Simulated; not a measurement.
Values are calculated unless marked as measured or tabulated.
Species: the tungsten ion W+. Configuration: [Xe] 4f14 5d4 6s1.

Level of theory: Dirac Kohn-Sham, exchange-only PBE, spin-unpolarised, spherical densities, point nucleus; open shells fill j = l - 1/2 first (a radial shooting solver on a logarithmic mesh with Libxc functionals).

Energy parts (eV):
| part | energy |
|---|---|
| total | -439769.88 |
| kinetic | 495724.27 |
| electron-nucleus | -1098342.74 |
| Hartree | 171569.48 |
| exchange | -8720.88 |

Orbitals (lengths in bohr, moments of r in powers of bohr; <r^-3> diverges for s and p1/2; r(max) is where P^2 peaks):
\begin{tabular}{lrrrrr}
orbital & occ. & eigenvalue (eV) & <r^4> & r(max) & <r^-3> \\ \hline
1s1/2 & 2 & -69407.35 & 5.815e-07 & 0.01145 & - \\
2s1/2 & 2 & -11976.02 & 0.00008703 & 0.06586 & - \\
2p1/2 & 2 & -11451.49 & 0.00005244 & 0.04896 & - \\
2p3/2 & 4 & -10098.51 & 0.00007642 & 0.05580 & 16330 \\
3s1/2 & 2 & -2762.241 & 0.003217 & 0.1855 & - \\
3p1/2 & 2 & -2528.927 & 0.002840 & 0.1737 & - \\
3p3/2 & 4 & -2236.371 & 0.003754 & 0.1877 & 3693 \\
3d3/2 & 4 & -1844.066 & 0.002549 & 0.1470 & 638.5 \\
3d5/2 & 6 & -1780.448 & 0.002775 & 0.1509 & 543.0 \\
4s1/2 & 2 & -574.2285 & 0.07571 & 0.4210 & - \\
4p1/2 & 2 & -477.5252 & 0.08280 & 0.4208 & - \\
4p3/2 & 4 & -409.7008 & 0.1096 & 0.4504 & 856.5 \\
4d3/2 & 4 & -251.0298 & 0.1412 & 0.4471 & 129.8 \\
4d5/2 & 6 & -238.5357 & 0.1543 & 0.4564 & 108.0 \\
4f5/2 & 6 & -40.0830 & 0.5023 & 0.4261 & 19.61 \\
4f7/2 & 8 & -37.8472 & 0.5426 & 0.4311 & 18.67 \\
5s1/2 & 2 & -84.7779 & 2.441 & 0.9636 & - \\
5p1/2 & 2 & -56.2216 & 3.842 & 1.034 & - \\
5p3/2 & 4 & -46.4421 & 5.467 & 1.119 & 120.9 \\
5d3/2 & 4 & -10.9658 & 42.97 & 1.471 & 8.095 \\
5d5/2 & 0 & -10.2184 & 51.07 & 1.521 & 6.438 \\
6s1/2 & 1 & -11.3675 & 167.5 & 2.595 & - \\
\end{tabular}

The highest occupied level is 5d3/2 at -10.966 eV. For comparison, the ionisation energy in NIST's Atomic Spectra Database is 16.4 eV (semi-empirical). In exact Kohn-Sham theory the highest level is minus the ionisation energy, but local and semilocal functionals leave it too shallow, through self-interaction and a potential that decays too fast; potentials with the right tail come closer.

Beside tabulated values, note that spin-unpolarised runs miss the spin-polarisation part of the exchange energy of open shells.

The run behind this took 0.18 s of wall time on one thread of Arm Neoverse V2. The host was shared with other jobs.
